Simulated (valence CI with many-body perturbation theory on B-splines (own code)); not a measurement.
**At⁸⁰⁺: calculated level list**

Calculated by relativistic CI+MBPT: three valence electrons over a frozen Dirac-Fock core [He], radial functions for each j: 11 s, 11 p, 10 d, 8 f, 5 g, 2 h, with the one-electron correlation potential Σ1 (screened to all orders), the two-electron term Σ2, the three-electron term Σ3, Breit, model QED; selected single and double excitations, second order for the rest, scaled by the run's own slope (own B-spline code, finite nucleus).

No measured spectrum was set against this ion. As an estimate, large intervals hold to a few tenths of a per cent, small ones and those within an open d or f shell to about a per cent.

Levels 181 to 208 of 208, with energies above the lowest level, (2s^2 2p1/2) J=1/2. "Leading %" is the weight of the configuration and term that name the level; weights of strongly mixed levels are sums over their largest components and can fall short, so below about 35 % the name and the second component can differ from the true leading terms, or belong to a minority configuration. In the jj column 3d3/2^4 stands for four electrons in 3d with j = 3/2. Lifetimes count E1, E2, E3, M1 and M2 decay at the calculated energies, and are blank where another channel may lead or the interval is too uncertain; long ones can be off by a factor of two.

```tsv
No.	Configuration	Term	J	E (eV)	Leading %	Lifetime	g	Second component	Leading jj
181	2s.2p.5p	4P	3/2	22618	29	5.23 fs	1.343	27 % 2s.2p.5p 4D	2s 2p1/2 5p3/2 (100 %)
182	2s.2p.5d	4F°	3/2	22629	53	2.15 fs	0.733	16 % 2s.2p.5d 2D°	2s 2p1/2 5d3/2 (100 %)
183	2s.2p.5p	2D	5/2	22656	42	10.4 fs	1.306	40 % 2s.2p.5p 4D	2s 2p1/2 5p3/2 (100 %)
184	2s.2p.5p	2P	1/2	22656	45	2.75 fs	1.358	21 % 2s.2p.5p 2S	2s 2p1/2 5p3/2 (100 %)
185	2s.2p.5p	2D	3/2	22656	37	3.74 fs	1.294	26 % 2s.2p.5p 2P	2s 2p1/2 5p3/2 (100 %)
186	2s.2p.5d	4F°	5/2	22666	41	3.51 fs	0.992	34 % 2s.2p.5d 2F°	2s 2p1/2 5d3/2 (98 %)
187	2s.2p.5d	2D°	3/2	22669	27	1.39 fs	0.988	22 % 2s.2p.5d 4F°	2s 2p1/2 5d3/2 (100 %)
188	2s.2p.5d	4D°	1/2	22669	52	1.06 fs	0.469	42 % 2s.2p.5d 2P°	2s 2p1/2 5d3/2 (100 %)
189	2s.2p.5d	2F°	5/2	22677	27	1.56 fs	1.212	25 % 2s.2p.5d 4D°	2s 2p1/2 5d5/2 (99 %)
190	2s.2p.5f	4G	5/2	22682	44	3.00 fs	0.846	19 % 2s.2p.5f 4F	2s 2p1/2 5f5/2 (100 %)
191	2s.2p.5f	4F	7/2	22704	26	3.11 fs	1.140	24 % 2s.2p.5f 4D	2s 2p1/2 5f7/2 (100 %)
192	2s.2p.5g	4H°	7/2	22705	41	5.27 fs	0.882	20 % 2s.2p.5g 4G°	2s 2p1/2 5g7/2 (100 %)
193	2s.2p.5d	2F°	7/2	22714	42	1.57 fs	1.217	35 % 2s.2p.5d 4F°	2s 2p1/2 5d5/2 (100 %)
194	2s.2p.5d	2F°	5/2	22715	34	1.56 fs	1.177	28 % 2s.2p.5d 2D°	2s 2p1/2 5d5/2 (100 %)
195	2s.2p.5d	2P°	3/2	22716	39	1.56 fs	1.151	30 % 2s.2p.5d 2D°	2s 2p1/2 5d5/2 (100 %)
196	2s.2p.5g	4F°	9/2	22717	26	5.38 fs	1.105	24 % 2s.2p.5g 4G°	2s 2p1/2 5g9/2 (100 %)
197	2s.2p.5f	2G	7/2	22720	41	3.04 fs	0.973	31 % 2s.2p.5f 4G	2s 2p1/2 5f5/2 (100 %)
198	2s.2p.5f	4G	5/2	22721	31	2.99 fs	0.904	29 % 2s.2p.5f 2F	2s 2p1/2 5f5/2 (100 %)
199	2s.2p.5f	4F	3/2	22721	46	2.95 fs	0.679	42 % 2s.2p.5f 2D	2s 2p1/2 5f5/2 (100 %)
200	2s.2p.5f	2G	9/2	22742	42	3.11 fs	1.167	32 % 2s.2p.5f 4G	2s 2p1/2 5f7/2 (100 %)
201	2s.2p.5f	4D	7/2	22742	31	3.11 fs	1.139	30 % 2s.2p.5f 2F	2s 2p1/2 5f7/2 (100 %)
202	2s.2p.5f	2D	5/2	22743	41	3.11 fs	1.094	27 % 2s.2p.5f 2F	2s 2p1/2 5f7/2 (100 %)
203	2s.2p.5g	2H°	9/2	22743	42	5.29 fs	0.969	30 % 2s.2p.5g 4H°	2s 2p1/2 5g7/2 (100 %)
204	2s.2p.5g	4H°	7/2	22743	33	5.27 fs	0.906	30 % 2s.2p.5g 2G°	2s 2p1/2 5g7/2 (100 %)
205	2s.2p.5g	4G°	5/2	22743	43	5.26 fs	0.769	42 % 2s.2p.5g 2F°	2s 2p1/2 5g7/2 (100 %)
206	2s.2p.5g	2H°	11/2	22755	42	5.39 fs	1.135	30 % 2s.2p.5g 4H°	2s 2p1/2 5g9/2 (100 %)
207	2s.2p.5g	4F°	9/2	22755	33	5.37 fs	1.111	30 % 2s.2p.5g 2G°	2s 2p1/2 5g9/2 (100 %)
208	2s.2p.5g	2F°	7/2	22756	41	5.36 fs	1.066	26 % 2s.2p.5g 2G°	2s 2p1/2 5g9/2 (100 %)
```

Cost: the calculation behind this needed 77 s of wall time on one thread of Arm Neoverse V2. The host was shared with other jobs.
